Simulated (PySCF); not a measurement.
Do core-level shifts follow atomic charges?

Compound: C₄H₅NSi.
Geometry (GFN2-xTB, Å), atoms numbered from 1 in this order:
```
atom  x, y, z in Å
C1     2.3363    1.5285   -0.9789
C2     1.6124    0.8282   -0.3220
Si3    0.4974   -0.2472    0.6883
C4    -1.1622   -0.2690   -0.2867
C5    -2.1294   -1.0726    0.3861
N6    -2.8811   -1.7247    0.9522
H7     2.9727    2.1397   -1.5526
H8     0.2810    0.3525    2.0066
H9     1.0392   -1.6058    0.7572
H10   -1.0061   -0.6715   -1.2893
H11   -1.5547    0.7446   -0.3867
```

Binding energies: delta-SCF UKS SCAN, pcX-2 on the ionised atom, pcseg-1 elsewhere, spin-free X2C (PySCF). Charges: PBE0/pcSseg-1 ground-state density, for the ionised atom.

| atom | environment | C 1s (eV) | Mulliken (e) | IAO (e) | Hirshfeld (e) | ESP (e) |
| --- | --- | --- | --- | --- | --- | --- |
| C2 | alkyne carbon | 290.68 | -0.196 | -0.337 | -0.157 | -0.269 |
| C1 | terminal alkyne carbon | 290.88 | -0.173 | -0.174 | -0.075 | -0.272 |
| C4 | sp3 carbon bound to silicon | 291.83 | -0.513 | -0.578 | -0.127 | -0.517 |
| C5 | nitrile carbon | 292.21 | +0.032 | +0.139 | +0.075 | +0.417 |

Task: Give the correlation coefficient and slope of binding energy on charge for each scheme.

Result: Hirshfeld: r = 0.69, slope 4.9 eV per e; ESP: r = 0.51, slope 0.9 eV per e; IAO: r = 0.30, slope 0.7 eV per e; Mulliken: r = 0.07, slope 0.2 eV per e. Hirshfeld charges have the highest r, on only 4 points.

Task: The point-charge model writes a binding energy as kq + V + constant, with V the potential of the other atoms' charges at the site. What does it give with the ESP charges?

Result: V = Σ 14.40 eV Å × q/r over all other atoms: +1.99 eV at C2, +2.67 eV at C1, +8.94 eV at C4, -7.19 eV at C5. Fitting binding energy − V to q gives k = 17.1 eV per e and leaves an rms residual of 0.59 eV, against 0.55 eV for the fit on q alone. The model has no term for differences in relaxation between sites.

Isolated species at its GFN2-xTB geometry (one conformer only).

Run times: of two timed runs behind this (inputs of 11 atoms), the shorter took 33 s of wall time and the longer 2.5 min, on one thread of Intel Xeon at 2.5 GHz. Of these: PBE0/pcSseg-1 NMR shielding, 33 s. The hosts were shared with other jobs.
